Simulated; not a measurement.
Input: A basis named .json is the Basis Set Exchange file of that set.

Input:
```yaml
crystal:
  periodic: [false, false, false]
  atoms:
    - {symbol: Si, position_ang: [-0.00000000, -0.00000000, -1.08888770]}
    - {symbol: S, position_ang: [0.00000000, 0.00000000, 0.95277674]}
basis:
  gaussian:
    orbitals: cc-pV_Q+d_Z.json
hamiltonian:
  xc: pbe
total_charge: -1
magnetization: {spin_polarized: true, initial_magnetization: 1}
correlation: {method: rpa, electrons: outside_noble_gas}
```

Q: Which total energy does the run end on?

A: -687.00994 Eh (RPA@PBE/cc-pV(Q+d)Z). The basis has 128 functions.
